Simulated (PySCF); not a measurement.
Positional isomers: norbornane mercapto+boryl. Gas-phase values, no solvent. One relaxed conformer stands for each flexible species; it need not be the lowest. Strings in code marks are SMILES.

Quantity: electronic energy of isomers of C7H13BS relative to `B[C@]12CC[C@](S)(CC1)C2`, in kcal/mol.

Level 1: PBE0-D3(BJ)/def2-TZVP // PBE0-D3(BJ)/def2-SVP (PySCF)
Level 2: PBE/6-31G* // PBE0-D3(BJ)/def2-SVP (PySCF)
Level 3: SVWN5/6-31G* // PBE0-D3(BJ)/def2-SVP (PySCF)
Level 4: HF/6-31G* // PBE0-D3(BJ)/def2-SVP (PySCF)

```
species                             level 2  level 3  level 4
----------------------------------  -------  -------  -------
`B[C@@H]1C[C@@]2(S)CC[C@@H]1C2`        1.23     1.11     0.77
`B[C@@]12CC[C@@H](C1)[C@@H](S)C2`      1.12     1.10     1.98
`B[C@@H]1C[C@@H]2CC[C@H]1[C@@H]2S`     2.23     1.47     3.06
```

What does level 1 give for each, and how far do the other levels lie from it on average?


- `B[C@@H]1C[C@@]2(S)CC[C@@H]1C2`: 0.79
- `B[C@@]12CC[C@@H](C1)[C@@H](S)C2`: 1.24
- `B[C@@H]1C[C@@H]2CC[C@H]1[C@@H]2S`: 1.61
Mean absolute difference from level 1, which has limits of its own, over these rows (drawn at random from the members that have all these levels): level 2 0.40 kcal/mol, level 3 0.20 kcal/mol, level 4 0.74 kcal/mol.
